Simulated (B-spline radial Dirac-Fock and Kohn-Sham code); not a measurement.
Ionisation of each subshell: Cm⁶⁷⁺

System: curium as Cm⁶⁷⁺, [Ar] 3d10 4s1; nuclear rms radius 5.8153 fm (A = 247).

Input file task.json (cfg lists n, l and occupation; rrms is the nuclear radius in fm):

```json
{"items": [{
  "Z": 96,
  "q": 67,
  "cfg": [[1, 0, 2], [2, 0, 2], [2, 1, 6], [3, 0, 2], [3, 1, 6], [3, 2, 10], [4, 0, 1]],
  "A": 247,
  "rrms": 5.8153,
  "do": ["binding"]
}]}
```

Command: `python xray_run.py task.json out`

Calculated with a radial finite-basis atomic code, using relaxed Dirac-Fock hole states (ΔSCF) with Breit and QED corrections and a finite nucleus. The model has no electron correlation. Energies are counted from the vacuum level. Subshells whose hole state is unreliable or did not converge are left out.

All terms are in eV, carry their sign (relaxation lowers the binding energy) and add up to the binding energy; ⟨r⟩ is the mean radius of the orbital in the initial state.

```csv
subshell,−ε (Koopmans),relaxation,Gaunt,retardation,QED,binding energy,⟨r⟩ (bohr)
K (1s),133660.0,-62.81,-613.48,58.90,-299.25,132743.3,0.013
L1 (2s),29074.7,-23.30,-78.19,6.23,-51.36,28928.1,0.053
L2 (2p1/2),28225.2,-26.73,-130.12,11.86,-5.35,28074.9,0.042
L3 (2p3/2),23453.3,-20.86,-81.11,19.67,-7.18,23363.8,0.053
M2 (3p1/2),10137.6,-4.42,-29.12,2.36,-1.84,10104.6,0.127
M3 (3p3/2),8962.2,-3.14,-18.12,4.55,-2.21,8943.2,0.144
M4 (3d3/2),8406.2,-4.69,-13.98,1.53,0.63,8389.7,0.124
M5 (3d5/2),8171.3,-4.11,-10.32,1.66,0.06,8158.6,0.129
N1 (4s),5214.0,-0.29,-6.60,0.76,-4.42,5203.4,0.267
```

For the deepest level, K (1s), the Breit terms make up -0.418 % of the binding energy, QED -0.225 % and orbital relaxation -0.047 %.

Spin-orbit splittings: 2p 4711.1 eV, 3p 1161.3 eV, 3d 231.1 eV.

Going to the tabulated ground configuration of the next ion removes an electron from N1 (4s), computed at 5203.4 eV. NIST lists 5200 ± 40 eV as the ionisation energy of this species (theoretical), -3.42 eV from the computed value, within the stated uncertainty.
